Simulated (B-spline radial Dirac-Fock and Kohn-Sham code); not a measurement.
# Fr³⁺: non-radiative channels of the N6 vacancy

System: francium as Fr³⁺, configuration [Xe] 4f14 5d10 6s2 6p4.

Input of the calculation (task.json; shells as n, l, electrons):

```json
{"items": [{
  "Z": 87,
  "q": 3,
  "cfg": [[1, 0, 2], [2, 0, 2], [2, 1, 6], [3, 0, 2], [3, 1, 6], [3, 2, 10], [4, 0, 2], [4, 1, 6], [4, 2, 10], [4, 3, 14], [5, 0, 2], [5, 1, 6], [5, 2, 10], [6, 0, 2], [6, 1, 4]],
  "A": 223,
  "rrms": 5.6951,
  "do": ["binding", "quiet", "decay"],
  "holes": ["K", "L1", "L2", "L3", "M1", "M2", "M3", "M4", "M5", "N1", "N2", "N3", "N4", "N5", "N6", "N7"]
}]}
```

Run with: `python xray_run.py task.json out`

Method: independent-particle radiative and Coulomb Auger rates from relativistic LDA hole-state orbitals, with Dirac-Fock energies. Computed with a radial B-spline solver. Kinetic energies are configuration averages from the vacuum level; the two-hole energies are estimated from single-hole states.

| transition | kinetic energy (eV) | width (meV) | share (%) |
| --- | --- | --- | --- |
| N6-O2P1 | 3.15 | 5.85 | 6.1 |
| N6-O3O5 | – | 8.33 | 8.7 |
| N6-O2P3 | 26.14 | 3.29 | 3.4 |
| N6-O3P1 | – | 2.67 | 2.8 |
| N6-O4O4 | 83.29 | 21.7 | 22.7 |
| N6-O4O5 | 88.22 | 31.3 | 32.7 |
| N6-O5O5 | 93.57 | 3.43 | 3.6 |
| N6-O4P2 | 140.1 | 3.99 | 4.2 |
| N6-O5P2 | 145.0 | 3.09 | 3.2 |
| N6-O4P3 | 146.2 | 3.04 | 3.2 |

A dash stands for an energy that rests on an unreliable hole state.

Channels within a few eV of threshold rest on estimated energies and may be closed in reality. The listed channels hold 91 % of the non-radiative rate. Summed by principal shells, of 0.0958 eV in all: NOO 67.6 %, NOP 31.9 %, NPP 0.5 %.
